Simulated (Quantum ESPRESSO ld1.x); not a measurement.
Species: the californium ion Cf79+. Configuration: [Ar] 3d1. Method: Dirac Kohn-Sham, PBE, spin-unpolarised, spherical densities, point nucleus; open shells are shared between the two j in proportion to 2j + 1; computed with ld1.x of Quantum ESPRESSO 7.5.

Spin-orbit splittings of the eigenvalues, e(l+1/2) - e(l-1/2), with zeta = 2 splitting/(2l+1) and mean radii in bohr:

shell,occ.,splitting (eV),zeta (eV),<r> j=l-1/2,<r> j=l+1/2
2p,6,5346,3564,0.04070,0.05155
3p,6,1420,946.8,0.1180,0.1348
3d,1,294.5,117.8,0.1145,0.1194

Timing: the run behind this needed 1.2 s (wall time) on one thread (processor not recorded).
